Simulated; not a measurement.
Reactions of `C[CH](O)[InH2]`.

Calculated with an electronic-structure code (gas phase, PBE0-D4/def2-TZVP geometries, no zero-point term in ΔE). CCSD(T)/CBS adds triple-zeta CCSD(T) − MP2 to the extrapolated MP2 energy (def2 sets, frozen cores). This one scheme is used for every species. Elements past krypton have def2 core potentials. For In outer-core shells are correlated without core-valence functions, which leaves a few kJ/mol of doubt a bond. One conformer a species, not always the lowest.

```csv
reaction,MP2/CBS(def2) (kcal/mol),HF/CBS(def2) (kcal/mol)
`C[CH](O)[InH2]` + NH₃ → `N[CH](O)[InH2]` + CH₄,1.5,0.2
`C[CH](O)[InH2]` + `PS` → `CC(O)SP` + `[InH3]`,-2.5,-4.0
`C[CH](O)[InH2]` + `[SiH3][SiH2]S` → `[SiH3][SiH2][S][InH2]` + `CCO`,-38.2,-39.3
`C[CH](O)[InH2]` + `[SiH3]N[SiH3]` → `[SiH3][N]([SiH3])[InH2]` + `CCO`,-22.1,-20.3
```

Q: Give the CCSD(T)/CBS values in the same order. (An estimate is asked.)

A: the program gave: 1.2, -2.4, -37.1, -21.5 kcal/mol.

Largest T1 diagnostic: 0.015, for `[SiH3][N]([SiH3])[InH2]`.

Wall-clock times of runs on species here: PBE0-D4/def2-TZVP vibrational analysis (12 runs), 1.7 s to 3.5 min each. They ran on 2 to 4 threads of various AMD EPYC and Arm Neoverse processors (where recorded). Some shared hosts; development build.
